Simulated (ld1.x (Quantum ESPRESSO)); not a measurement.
# La: PAW pseudisation with LDA (PZ), scalar-relativistic reference atom.

```
Element                 : lanthanum
Generator               : ld1.x (Quantum ESPRESSO) 7.5
Type                    : PAW
Functional              : LDA (PZ)
Relativity              : scalar-relativistic
Frozen core             : [Kr] 4d10
Valence charge          : 11
Reference configuration : 4f0 5s2 5p6 5d1 6s0 6p0 (charge +2)
Partial waves           : 5s (bound): rcut 2.60, rcutus 2.90 bohr; 6s (bound, empty): rcut 2.60, rcutus 2.90 bohr; 5p (bound): rcut 2.40, rcutus 3.00 bohr; 6p (bound, empty): rcut 2.40, rcutus 3.00 bohr; 5d (bound): rcut 2.10, rcutus 2.35 bohr; 5d channel at 0.05 Ry: rcut 2.10, rcutus 2.35 bohr; 4f (bound, empty): rcut 1.10, rcutus 1.40 bohr; 4f channel at 2.1 Ry: rcut 1.10, rcutus 1.40 bohr
Local potential         : all-electron potential smoothed inside 1.15 bohr (lloc = -2)
Core correction         : Bessel-smoothed model core, default radius (core density twice the valence density)
Augmentation charge     : BG, radius 0.80 bohr
```

All-electron outer shells of the reference configuration (LDA (PZ), scalar-relativistic, ld1.x):

```tsv
shell	level (eV)	outermost node (bohr)	outermost maximum (bohr)
4p	-212.45	0.34	0.63
4d	-116.66	0.32	0.68
5s	-51.77	0.77	1.41
5p	-35.08	0.83	1.58
4f	-17.32	–	0.75
5d	-14.87	0.95	2.16
6s	-13.69	1.83	3.39
6p	-9.95	2.13	4.03
```

What the tests gave:

| Quantity | Value |
| --- | --- |
| Ghost test | ghost state, extra bound levels that the all-electron valence spectrum of the same l lacks: s at -95.9 eV (p not tested); a true bound ghost makes a file unfit for plane-wave use (spherical-Bessel basis up to 400 Ry, 20 bohr box) |
| Configuration tests | test run stopped at test 1 of 9 (negative rho) |
| Lowest eigenvalue of the overlap operator | -0.36 (p channel); it is negative, so in a basis up to 400 Ry S is not positive definite and the file is unfit for use |

Note: ghost state, extra bound levels that the all-electron valence spectrum of the same l lacks: s at -95.9 eV (p not tested). A true bound ghost makes a file unfit for plane-wave use. Its overlap operator is not positive definite in a basis up to 400 Ry (lowest eigenvalue p -0.36), so the file is unfit for use: the generalised eigenproblem breaks down once the basis is large enough, and its test numbers describe a broken file.

Generation and tests took about 1.3 s on one core of a shared server CPU.
